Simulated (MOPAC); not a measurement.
Si-H bond lengths (Å) of neutral closed-shell molecules, written as SMILES: in each the longest such bond at B3LYP-D3(BJ)/def2-TZVP (unnamed code), beside the same bond after optimisation at PM3 (MOPAC) from that structure, whose symmetry is kept, so that a structure may be a saddle point there. B3LYP-D3(BJ)/def2-TZVP serves to compare with and is no measurement.

The rows were drawn at random among computed neutral closed-shell members with both values; the withheld row is one of them. Species whose geometry shows other bonds than their SMILES are left out. Runs that failed or changed their bonding are left out, and none for the size of its difference.

```tsv
species	PM3 (MOPAC) (x)	B3LYP-D3(BJ)/def2-TZVP (y)
[Si](C)(O[SiH2]Cl)(C)C	1.502	1.475
[SiH3][Si](Cl)(Cl)Cl [trichloro(silyl)silane]	1.484	1.479
C(C(C)=O)[SiH2]C	1.499	1.485
c1cscc1[SiH3]	1.496	1.483
CC(C)(C)[SiH3] [tert-butylsilane]	1.495	1.485
ClC1(Cl)C[SiH2]C1 [3,3-dichlorosiletane]	1.489	1.480
Cl[SiH](O[SiH2]C)Cl	1.506	1.479
```

Problem. Fit a constant shift, y = x + a, and use it for C[SiH2]B(O)O [methylsilylboronic acid], where PM3 (MOPAC) gives 1.499 Å.

Solution. The mean of y - x is a = -0.0150 Å, and the rows scatter about it by 0.0081 Å (root mean square). Prediction for C[SiH2]B(O)O [methylsilylboronic acid]: 1.484 Å. The length at B3LYP-D3(BJ)/def2-TZVP is 1.486 Å, so the fit misses by -0.002 Å, against +0.013 Å without it. The fit is meant for species like these alone.
